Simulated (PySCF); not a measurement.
## InMe2(nacnacH): computed shieldings and shifts

InMe2(nacnacH), C5H11InN2, point group C1.

Geometry:
```csv
atom,x (Å),y (Å),z (Å)
In1,0.811,0.017,0.595
C2,0.412,0.012,2.726
H3,-0.670,0.110,2.896
H4,0.923,0.846,3.231
H5,0.755,-0.926,3.188
C6,2.693,0.037,-0.479
H7,2.497,-0.043,-1.558
H8,3.338,-0.802,-0.175
H9,3.243,0.972,-0.292
N10,-0.533,1.494,-0.365
C11,-1.573,1.225,-1.124
C12,-2.064,-0.034,-1.490
C13,-1.540,-1.276,-1.107
N14,-0.493,-1.508,-0.347
H15,-0.382,2.490,-0.245
H16,-2.135,2.082,-1.527
H17,-2.945,-0.050,-2.132
H18,-2.082,-2.152,-1.498
H19,-0.317,-2.499,-0.212
```

GIAO calculations in PySCF 2.14 on the PBE0-D3(BJ)/def2-SVP structure: isolated species, scalar relativity only through the core potential, equivalent atoms averaged; basis pcSseg-1 (def2-TZVP on In).

Q: Give the isotropic shieldings (ppm) with KT2, PBE0.

A: 
| atoms | environment | KT2 | PBE0 |
| --- | --- | --- | --- |
| N10/N14 | nitrogen bonded to C, In, H | 81.0 | 76.9 |
| C11/C13 | carbon bonded to C, N, H | 30.2 | 17.0 |
| C12 | carbon bonded to 2 C, H | 93.5 | 91.3 |
| C2/C6 | carbon bonded to In, 3 H | 191.3 | 195.1 |
| H16/H18 | hydrogen on a carbon bonded to C, N | 24.11 | 23.93 |
| H15/H19 | hydrogen on a nitrogen bonded to C, In | 25.64 | 25.65 |
| H17 | hydrogen on a carbon bonded to 2 C | 27.09 | 26.98 |
| H3/H4/H5/H7/H8/H9 | hydrogen on a carbon bonded to In | 31.39 | 31.57 |
| HOMO–LUMO gap (eV) | – | 3.06 | 4.86 |

Q: And the chemical shifts, against references computed in the same way?

A: 
```tsv
atoms	nucleus, reference	KT2	PBE0
N10/N14	$^{15}$N, NH3	183.3	188.7
C11/C13	$^{13}$C, TMS	153.1	167.4
C12	$^{13}$C, TMS	89.7	93.1
C2/C6	$^{13}$C, TMS	-8.1	-10.7
H16/H18	$^{1}$H, TMS	7.07	7.34
H15/H19	$^{1}$H, TMS	5.54	5.61
H17	$^{1}$H, TMS	4.09	4.28
H3/H4/H5/H7/H8/H9	$^{1}$H, TMS	-0.21	-0.30
```

Q: Which part of the shielding of N10/N14 depends on the functional?

A: Diamagnetic: KT2 329, PBE0 329 ppm; paramagnetic: KT2 -248, PBE0 -252 ppm. The diamagnetic part, set mainly by inner electrons, hardly moves; the paramagnetic part goes with low-lying magnetically allowed excitations and carries the spread.

In is described by an effective core potential, so it has no shielding of its own here; spin–orbit effects on the atoms bonded to it, which can be large, are absent, and the values of these neighbours are rough. Experimental scales use liquid or dissolved standards, which lie at an offset from isolated NH3 (liquid NH3: subtract about 20 ppm). Unscaled 15N shifts of sp2 nitrogen come out 20 to 40 ppm too high even then.

Wall times with 19 atoms in the input: PBE0/pcSseg-1 In:def2-TZVP NMR shielding, 67 s; KT2/pcSseg-1 In:def2-TZVP NMR shielding, 76 s. They ran on one thread of Arm Neoverse V1. Each time covers all that its run computed. The hosts were shared, so the times are rough.
